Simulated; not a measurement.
Reactions of AlBrH₄OSi (`[SiH3][O][AlH][Br]`).

Gas-phase electronic energies from the program, PBE0-D4/def2-TZVP geometries. CCSD(T)/CBS is the MP2 limit (def2-TZVPP, def2-QZVPP) plus CCSD(T) − MP2 in def2-TZVPP, frozen cores. This one scheme is used for every species, atoms too. Double bonds are as drawn, so ΔE can hold a change between cis and trans. Functionals use def2-TZVPP. Open shells (•) are unrestricted, without spin–orbit coupling. Spin–orbit coupling would lower the free atoms: clearly for Br. Bonds to Br, Zn are less sure, by a few kJ/mol each and by 10 to 20 or more in all where they break to atoms, as the def2 sets lack core-valence functions. Scalar relativity is left out up to krypton. Each species was taken in one conformer, which may not be the lowest.

| reaction | PBE0-D4 (kJ/mol) | r2SCAN-D4 (kJ/mol) | B2PLYP (kJ/mol) |
| --- | --- | --- | --- |
| `[SiH3][O][AlH][Br]` + H₂ → `[AlH2][O][SiH3]` + HBr | 149 | 156 | 147 |
| `[SiH3][O][AlH][Br]` + `FC/C=C/[SiH3]` → `F[CH2][AlH][O][SiH3]` + `[SiH3]/C=C/Br` | 216 | 217 | 215 |
| `[SiH3][O][AlH][Br]` + H–F → `[F][AlH][O][SiH3]` + HBr | -16 | -24 | -30 |
| `[SiH3][O][AlH][Br]` + H₂ → `[AlH2][Br]` + `O[SiH3]` | 138 | 150 | 146 |
| `[SiH3][O][AlH][Br]` → `[AlH][O][SiH3]`• + Br• | 443 | 448 | 441 |
| `[SiH3][O][AlH][Br]` + HBr → `[Br][AlH][Br]` + `O[SiH3]` | -5 | 0 | 5 |
| `[SiH3][O][AlH][Br]` + `C[CH2][Zn][F]` → `[F][Zn][CH2][SiH3]` + `C[O][AlH][Br]` | 131 | 137 | 142 |
| `[SiH3][O][AlH][Br]` + `CC1(F)C=C1` → `[CH3][AlH][O][SiH3]` + `FC1(Br)C=C1` | 188 | 188 | 191 |
| `[SiH3][O][AlH][Br]` + `CC` → `C[CH2][AlH][O][SiH3]` + HBr | 178 | 182 | 184 |
| `[SiH3][O][AlH][Br]` + `[F][Al]([F])[Br]` → `[Br][AlH][Br]` + `[F][Al]([F])[O][SiH3]` | -1 | 0 | -1 |

(1) Give the CCSD(T)/CBS values in the same order. (Best estimate.)

Largest T1 diagnostic: 0.015, for `[F][Zn][CH2][SiH3]`.

Results:

(1) The calculation gave: 153, 219, -20, 148, 466, 0, 142, 196, 182, -1 kJ/mol.

Wall-clock times of runs on species here (2 to 14 atoms): PBE0-D4/def2-TZVPP single point (23 runs), 0.05 to 6 s each on 2 to 4 threads; CCSD(T)/def2-QZVPP single point (6 runs), 0.15 s to 4.8 min each on 2 threads, plus one NVIDIA H100 GPU for 2 of the runs; MP2/def2-QZVPP single point (15 runs), 4.2 to 33 s each on 2 to 4 threads; PBE0-D4/def2-TZVP vibrational analysis (20 runs), 0.15 s to 3.6 min each on 2 to 4 threads. They ran on various AMD EPYC, Arm Neoverse and Intel Xeon processors (where recorded). Some hosts and some GPUs were shared, and the program was a development build.
